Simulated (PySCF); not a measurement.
Calculation: M06-2X/def2-TZVP // B3LYP-D3(BJ)/def2-TZVP in PySCF 2.14.0.

```python
import json, numpy as np
from pyscf import gto, dft
from fastk import lowrank_exchange
atoms = """
B     -1.427770    -0.389270     0.261351
C     -0.174886    -0.231493    -0.631814
B      0.831174     0.748018     0.096379
O      1.986680     0.326119     0.665515
H     -2.214055     0.502275     0.361157
H     -1.606545    -1.379406     0.903746
H     -0.452901     0.309140    -1.546085
H      0.307742    -1.179535    -0.883294
H      0.608599     1.916510     0.184731
H      2.141964    -0.622357     0.588313
"""
def scf(charge, spin, dm0=None):
    mol = gto.M(atom=atoms, basis='def2-tzvp', ecp={}, charge=charge, spin=spin, verbose=4, max_memory=5040)
    mf = dft.KS(mol, xc='m062x').density_fit(auxbasis="def2-universal-jkfit")
    mf.grids.level = 4
    mf.conv_tol = 1e-8
    mf.max_cycle = 60
    mf.kernel(dm0)
    if not mf.converged:
        mf = mf.newton().run(mf.mo_coeff, mf.mo_occ).undo_soscf()
    return mf
mf = scf(0, 0)
lowrank_exchange(mf)  # same exchange matrices as the stock routine, built faster for response steps
e, occ = np.ravel(mf.mo_energy), np.ravel(mf.mo_occ)
ev = 27.211386245988
occupied, empty = np.sort(e[occ > 0]) * ev, np.sort(e[occ == 0]) * ev
print("highest occupied levels (eV):", np.round(occupied[-6:], 3))
print("lowest empty levels (eV):", np.round(empty[:6], 3))
res = dict(converged=bool(mf.converged), energy=mf.e_tot, dispersion=float(mf.get_dispersion()) if mf.do_disp() else 0.0, nlc=bool(mf.do_nlc()), nao=mf.mol.nao, cycles=mf.cycles,
           occupied=occupied[-8:].tolist(), empty=empty[:8].tolist(), dipole=mf.dip_moment().tolist(), s2=float(mf.spin_square()[0]),
           mulliken=mf.mulliken_pop(verbose=3)[1].tolist(), meta_lowdin=mf.mulliken_meta(verbose=3)[1].tolist())
mf.grids = dft.gen_grid.Grids(mf.mol).set(level=2).build()  # coarser grid for the response steps
for singlet, n in ((True, 6), (False, 3)):
    td = mf.TDA(); td.singlet = singlet; td.nstates = n; td.conv_tol = 1e-4; td.kernel(); td.analyze(verbose=3)
    res["singlets" if singlet else "triplets"] = dict(e=(td.e * ev).tolist(), converged=np.ravel(td.converged).tolist(), f=td.oscillator_strength().tolist() if singlet else None)
dm = mf.make_rdm1()
res["vertical"] = []
for charge, spin in [(1, 1)]:
    ion = scf(charge, spin, np.array([dm / 2, dm / 2]) if dm.ndim == 2 else dm.sum(0))
    res["vertical"].append(dict(charge=charge, spin=spin, energy=ion.e_tot, converged=bool(ion.converged), s2=float(ion.spin_square()[0]), homo=float(np.ravel(ion.mo_energy)[np.ravel(ion.mo_occ) > 0].max() * ev)))
json.dump(res, open("result.json", "w"))
```

Output (fastk is a local helper that only speeds up exchange builds; the second block of atomic charges is the meta-Löwdin one):

```
nuclear repulsion = 98.0636792012149
number of shells = 68
number of NR pGTOs = 232
number of NR cGTOs = 160
basis = def2-tzvp
ecp = {}

******** <class 'pyscf.df.df_jk.DFRKS'> ********
method = DFRKS
initial guess = minao
damping factor = 0
level_shift factor = 0
DIIS = <class 'pyscf.scf.diis.CDIIS'>
diis_start_cycle = 1
diis_space = 8
diis_damp = 0
SCF conv_tol = 1e-08
SCF conv_tol_grad = None
SCF max_cycles = 60
direct_scf = False
XC library pyscf.dft.libxc version 7.1.2
    S. Lehtola, C. Steigemann, M. J. T. Oliveira, and M. A. L. Marques,  SoftwareX 7, 1–5 (2018)
XC functionals = m062x
    Y. Zhao and D. G. Truhlar,  Theor. Chem. Acc. 120, 215 (2008)
    Y. Zhao and D. G. Truhlar,  Theor. Chem. Acc. 120, 215 (2008)
radial grids:
    Treutler-Ahlrichs [JCP 102, 346 (1995); DOI:10.1063/1.469408] (M4) radial grids

becke partition: Becke, JCP 88, 2547 (1988); DOI:10.1063/1.454033
grids dens level: 4
symmetrized grids: False
small_rho_cutoff = 0
Initial guess from minao.
tot grids = 207328
******** <class 'pyscf.df.df.DF'> ********
auxbasis = def2-universal-jkfit
init E= -166.929386947115
  HOMO = -0.350075735517908  LUMO = -0.0959972375024307  gap/eV = 6.91383
cycle= 1 E= -166.589849302108  delta_E= 0.34  |g|= 0.592  |ddm|= 2.09
  HOMO = -0.303552792280247  LUMO = -0.0134790671137885  gap/eV = 7.89331
cycle= 2 E= -166.579897719596  delta_E= 0.00995  |g|= 0.689  |ddm|= 0.686
  HOMO = -0.360726847587994  LUMO = -0.020902999125795  gap/eV = 9.24708
cycle= 3 E= -166.659982424269  delta_E= -0.0801  |g|= 0.0644  |ddm|= 0.362
  HOMO = -0.369478002677227  LUMO = -0.0251853077605872  gap/eV = 9.36868
cycle= 4 E= -166.660711991276  delta_E= -0.00073  |g|= 0.0285  |ddm|= 0.0524
  HOMO = -0.365680464030611  LUMO = -0.0231068108211652  gap/eV = 9.32190
cycle= 5 E= -166.660904468086  delta_E= -0.000192  |g|= 0.00488  |ddm|= 0.0213
  HOMO = -0.366184493834848  LUMO = -0.0230765681736429  gap/eV = 9.33644
cycle= 6 E= -166.660910925188  delta_E= -6.46e-06  |g|= 0.000884  |ddm|= 0.00466
  HOMO = -0.366234571534602  LUMO = -0.0231822394460899  gap/eV = 9.33493
cycle= 7 E= -166.660911200145  delta_E= -2.75e-07  |g|= 0.000244  |ddm|= 0.00138
  HOMO = -0.366214396409841  LUMO = -0.0231332616913633  gap/eV = 9.33571
cycle= 8 E= -166.660911226236  delta_E= -2.61e-08  |g|= 6.5e-05  |ddm|= 0.000334
  HOMO = -0.366218869590434  LUMO = -0.0231437490829016  gap/eV = 9.33555
cycle= 9 E= -166.660911228598  delta_E= -2.36e-09  |g|= 1.64e-05  |ddm|= 0.000113
  HOMO = -0.366219797650768  LUMO = -0.0231416135615241  gap/eV = 9.33563
Extra cycle  E= -166.660911228707  delta_E= -1.09e-10  |g|= 1.1e-05  |ddm|= 2.21e-05
converged SCF energy = -166.660911228707
highest occupied levels (eV): [-13.89  -12.54  -12.17  -11.037 -10.485  -9.965]
lowest empty levels (eV): [-0.63   1.262  1.374  2.11   2.575  2.986]
Dipole moment(X, Y, Z, Debye):  0.19802, -1.47314, -0.90888
 ** Mulliken atomic charges  **
charge of    0B =     -0.01980
charge of    1C =     -0.39018
charge of    2B =      0.15626
charge of    3O =     -0.41575
charge of    4H =      0.02113
charge of    5H =      0.01522
charge of    6H =      0.15735
charge of    7H =      0.13019
charge of    8H =      0.01838
charge of    9H =      0.32722
 ** Mulliken atomic charges  **
charge of    0B =      0.04186
charge of    1C =     -0.45015
charge of    2B =      0.27688
charge of    3O =     -0.49288
charge of    4H =      0.00709
charge of    5H =      0.00540
charge of    6H =      0.15374
charge of    7H =      0.11232
charge of    8H =     -0.00331
charge of    9H =      0.34904
tot grids = 77064

******** <class 'pyscf.tdscf.rks.TDA'> for <class 'pyscf.df.df_jk.DFRKS'> ********
nstates = 6 singlet
deg_eia_thresh = 1.000e-03
wfnsym = None
conv_tol = 0.0001
eigh lindep = 1e-12
eigh level_shift = 0
eigh max_cycle = 100

Excitation energies (eV)
[5.72361801 5.87654299 6.62381344 7.77851362 8.28847132 8.38807266]

** Singlet excitation energies and oscillator strengths **
Excited State   1:      5.72362 eV    216.62 nm  f=0.0061
Excited State   2:      5.87654 eV    210.98 nm  f=0.0130
Excited State   3:      6.62381 eV    187.18 nm  f=0.0051
Excited State   4:      7.77851 eV    159.39 nm  f=0.0131
Excited State   5:      8.28847 eV    149.59 nm  f=0.0215
Excited State   6:      8.38807 eV    147.81 nm  f=0.0209

******** <class 'pyscf.tdscf.rks.TDA'> for <class 'pyscf.df.df_jk.DFRKS'> ********
nstates = 3 triplet
deg_eia_thresh = 1.000e-03
wfnsym = None
conv_tol = 0.0001
eigh lindep = 1e-12
eigh level_shift = 0
eigh max_cycle = 100

Excitation energies (eV)
[5.19109939 5.33988043 6.15973594]

** Triplet excitation energies and oscillator strengths **
Excited State   1:      5.19110 eV    238.84 nm  f=0.0000
Excited State   2:      5.33988 eV    232.19 nm  f=0.0000
Excited State   3:      6.15974 eV    201.28 nm  f=0.0000

nuclear repulsion = 98.0636792012149
number of shells = 68
number of NR pGTOs = 232
number of NR cGTOs = 160
basis = def2-tzvp
ecp = {}

******** <class 'pyscf.df.df_jk.DFUKS'> ********
method = DFUKS
initial guess = minao
damping factor = 0
level_shift factor = 0
DIIS = <class 'pyscf.scf.diis.CDIIS'>
diis_start_cycle = 1
diis_space = 8
diis_damp = 0
SCF conv_tol = 1e-08
SCF conv_tol_grad = None
SCF max_cycles = 60
direct_scf = False
number electrons alpha = 15  beta = 14
XC library pyscf.dft.libxc version 7.1.2
    S. Lehtola, C. Steigemann, M. J. T. Oliveira, and M. A. L. Marques,  SoftwareX 7, 1–5 (2018)
XC functionals = m062x
    Y. Zhao and D. G. Truhlar,  Theor. Chem. Acc. 120, 215 (2008)
    Y. Zhao and D. G. Truhlar,  Theor. Chem. Acc. 120, 215 (2008)
radial grids:
    Treutler-Ahlrichs [JCP 102, 346 (1995); DOI:10.1063/1.469408] (M4) radial grids

becke partition: Becke, JCP 88, 2547 (1988); DOI:10.1063/1.454033
grids dens level: 4
symmetrized grids: False
small_rho_cutoff = 0
tot grids = 207328
******** <class 'pyscf.df.df.DF'> ********
auxbasis = def2-universal-jkfit
init E= -166.660911228707
  alpha nocc = 15  HOMO = -0.366219296832706  LUMO = -0.02314319022436
  beta  nocc = 14  HOMO = -0.385323152488378  LUMO = -0.366219296832707

WARN: HOMO -0.366219296832706 >= LUMO -0.366219296832707

cycle= 1 E= -166.211519783345  delta_E= 0.449  |g|= 0.232  |ddm|= 0.438
  alpha nocc = 15  HOMO = -0.629643443331698  LUMO = -0.284698525816442
  beta  nocc = 14  HOMO = -0.624992016128786  LUMO = -0.531703189964205
  HOMO = -0.624992016129  LUMO = -0.531703189964  gap/eV = 2.53852
cycle= 2 E= -166.226981184359  delta_E= -0.0155  |g|= 0.208  |ddm|= 0.376
  alpha nocc = 15  HOMO = -0.615836563273529  LUMO = -0.24700800870588
  beta  nocc = 14  HOMO = -0.604271494358173  LUMO = -0.471091140314371
  HOMO = -0.604271494358  LUMO = -0.471091140314  gap/eV = 3.62402
cycle= 3 E= -166.248842497948  delta_E= -0.0219  |g|= 0.0303  |ddm|= 0.13
  alpha nocc = 15  HOMO = -0.6102202159482  LUMO = -0.239732907814417
  beta  nocc = 14  HOMO = -0.597858142069377  LUMO = -0.461599737337281
  HOMO = -0.597858142069  LUMO = -0.461599737337  gap/eV = 3.70778
cycle= 4 E= -166.249195276815  delta_E= -0.000353  |g|= 0.0195  |ddm|= 0.0266
  alpha nocc = 15  HOMO = -0.608571129213818  LUMO = -0.238822281016155
  beta  nocc = 14  HOMO = -0.596609123278167  LUMO = -0.459153280168408
  HOMO = -0.596609123278  LUMO = -0.459153280168  gap/eV = 3.74036
cycle= 5 E= -166.249351039626  delta_E= -0.000156  |g|= 0.00699  |ddm|= 0.0128
  alpha nocc = 15  HOMO = -0.609236411154836  LUMO = -0.239726177484581
  beta  nocc = 14  HOMO = -0.597308414617284  LUMO = -0.458728103159931
  HOMO = -0.597308414617  LUMO = -0.45872810316  gap/eV = 3.77096
cycle= 6 E= -166.249389387813  delta_E= -3.83e-05  |g|= 0.00281  |ddm|= 0.00676
  alpha nocc = 15  HOMO = -0.608883056442632  LUMO = -0.239721641426868
  beta  nocc = 14  HOMO = -0.597248972944879  LUMO = -0.458564737661387
  HOMO = -0.597248972945  LUMO = -0.458564737661  gap/eV = 3.77379
cycle= 7 E= -166.249402975314  delta_E= -1.36e-05  |g|= 0.00121  |ddm|= 0.00427
  alpha nocc = 15  HOMO = -0.608548988259891  LUMO = -0.239754273251236
  beta  nocc = 14  HOMO = -0.597205427409371  LUMO = -0.458530425511739
  HOMO = -0.597205427409  LUMO = -0.458530425512  gap/eV = 3.77354
cycle= 8 E= -166.2494091173  delta_E= -6.14e-06  |g|= 0.00074  |ddm|= 0.00319
  alpha nocc = 15  HOMO = -0.608416516534451  LUMO = -0.239788028868002
  beta  nocc = 14  HOMO = -0.597301785058836  LUMO = -0.458513819671264
  HOMO = -0.597301785059  LUMO = -0.458513819671  gap/eV = 3.77661
cycle= 9 E= -166.249412779164  delta_E= -3.66e-06  |g|= 0.000555  |ddm|= 0.00267
  alpha nocc = 15  HOMO = -0.608113939511028  LUMO = -0.239736493209961
  beta  nocc = 14  HOMO = -0.597255960404883  LUMO = -0.458518742957789
  HOMO = -0.597255960405  LUMO = -0.458518742958  gap/eV = 3.77523
cycle= 10 E= -166.2494155354  delta_E= -2.76e-06  |g|= 0.000367  |ddm|= 0.00267
  alpha nocc = 15  HOMO = -0.607831339052591  LUMO = -0.239709843966004
  beta  nocc = 14  HOMO = -0.597276176226654  LUMO = -0.45851857593318
  HOMO = -0.597276176227  LUMO = -0.458518575933  gap/eV = 3.77579
cycle= 11 E= -166.249417814794  delta_E= -2.28e-06  |g|= 0.000205  |ddm|= 0.00333
  alpha nocc = 15  HOMO = -0.607653240901488  LUMO = -0.239666915076903
  beta  nocc = 14  HOMO = -0.597274082247807  LUMO = -0.458490134120225
  HOMO = -0.597274082248  LUMO = -0.45849013412  gap/eV = 3.77650
cycle= 12 E= -166.249418681614  delta_E= -8.67e-07  |g|= 0.000144  |ddm|= 0.00205
  alpha nocc = 15  HOMO = -0.607544589946038  LUMO = -0.239675730417225
  beta  nocc = 14  HOMO = -0.597303237487566  LUMO = -0.458504343099698
  HOMO = -0.597303237488  LUMO = -0.4585043431  gap/eV = 3.77691
cycle= 13 E= -166.249419015801  delta_E= -3.34e-07  |g|= 7.05e-05  |ddm|= 0.00148
  alpha nocc = 15  HOMO = -0.607484731510144  LUMO = -0.239673566366228
  beta  nocc = 14  HOMO = -0.597323515519921  LUMO = -0.458502860324202
  HOMO = -0.59732351552  LUMO = -0.458502860324  gap/eV = 3.77750
cycle= 14 E= -166.249419114919  delta_E= -9.91e-08  |g|= 4e-05  |ddm|= 0.00092
  alpha nocc = 15  HOMO = -0.607479950676062  LUMO = -0.239679075082819
  beta  nocc = 14  HOMO = -0.597338486506079  LUMO = -0.458506085513509
  HOMO = -0.597338486506  LUMO = -0.458506085514  gap/eV = 3.77782
cycle= 15 E= -166.249419124875  delta_E= -9.96e-09  |g|= 1.46e-05  |ddm|= 0.000241
  alpha nocc = 15  HOMO = -0.60748122558693  LUMO = -0.239679605269941
  beta  nocc = 14  HOMO = -0.597341777647429  LUMO = -0.458507045028234
  HOMO = -0.597341777647  LUMO = -0.458507045028  gap/eV = 3.77789
Extra cycle  E= -166.249419125481  delta_E= -6.06e-10  |g|= 1.17e-05  |ddm|= 2.67e-05
converged SCF energy = -166.249419125481  <S^2> = 0.75666371  2S+1 = 2.0066526
```

Cost: roughly 11 core-minutes.
